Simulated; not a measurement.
Ar IV, configuration [Ne] 3s2 3p3. All-electron calculation, non-relativistic Kohn-Sham, PW91, spin-polarised, spherical densities, point nucleus; open shells are filled with parallel spins first. Program: a radial shooting solver on a logarithmic mesh with Libxc functionals.

X-ray form factor f0, the Fourier transform of the density (f0(0) = 15):

sin(theta)/lambda (1/angstrom)  f0 (electrons)
0.05                                    14.782
0.1                                     14.170
0.15                                    13.275
0.2                                     12.237
0.25                                    11.187
0.3                                     10.219
0.4                                      8.683
0.5                                      7.633
0.6                                      6.865
0.8                                      5.586
1                                        4.412
1.25                                     3.218
1.5                                      2.407
2                                        1.605

The calculation behind this took 0.14 s of wall time on one thread (processor not recorded).
